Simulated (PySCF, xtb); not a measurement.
CH6O3Si2, SMILES O=CO[SiH2][SiH2]O. Other conformers were not sampled.

Harmonic wavenumbers (cm⁻¹) from GFN2-xTB (xtb) at its own minimum, in rising order: 48, 52, 137, 147, 209, 251, 371, 424, 467, 479, 608, 617, 639, 697, 721, 755, 780, 806, 865, 924, 948, 1243, 1368, 1752, 2153, 2206, 2277, 2284, 2806, 3549.

What does PBE0-D3(BJ)/def2-SVP (PySCF 2.14.0) give at its own minimum? (An estimate is asked for; the answer gives what the named calculation found.)

61, 83, 153, 162, 217, 280, 406, 447, 547, 557, 678, 711, 730, 795, 821, 860, 902, 934, 952, 1008, 1065, 1312, 1400, 1826, 2202, 2235, 2247, 2261, 3081, 3787. Paired by order, the mean absolute difference is 75 cm⁻¹ and the zero-point energies are 43.7 and 46.8 kcal/mol.
